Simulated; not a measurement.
Bk87+, configuration [Ne]. Calculated with a radial shooting solver on a logarithmic mesh with Libxc functionals: non-relativistic Kohn-Sham, TPSS, spin-polarised, spherical densities, point nucleus; meta-GGA in the generalised Kohn-Sham scheme; relativity is left out, which matters for an element this heavy.

Normalised radial functions P(r) = r R(r), r in bohr:

r,1s
0.001351,2.2524
0.001802,2.8757
0.002384,3.5961
0.003179,4.4403
0.00424,5.3437
0.005656,6.2142
0.007543,6.9042
0.01006,7.2185
0.01342,6.9605
0.0179,6.0265
0.02387,4.5213
0.03184,2.8039
0.04246,1.3500
0.05618,0.4810
0.07494,0.1073
0.09995,0.0132
0.1333,0.0007
0.1778,0.0000

1s: eigenvalue -121138 eV, 0 radial nodes, <r> = 0.0156 bohr, 90 % of the charge inside 0.0277 bohr.

Run time: the run behind this needed 0.06 s on one thread (processor not recorded).
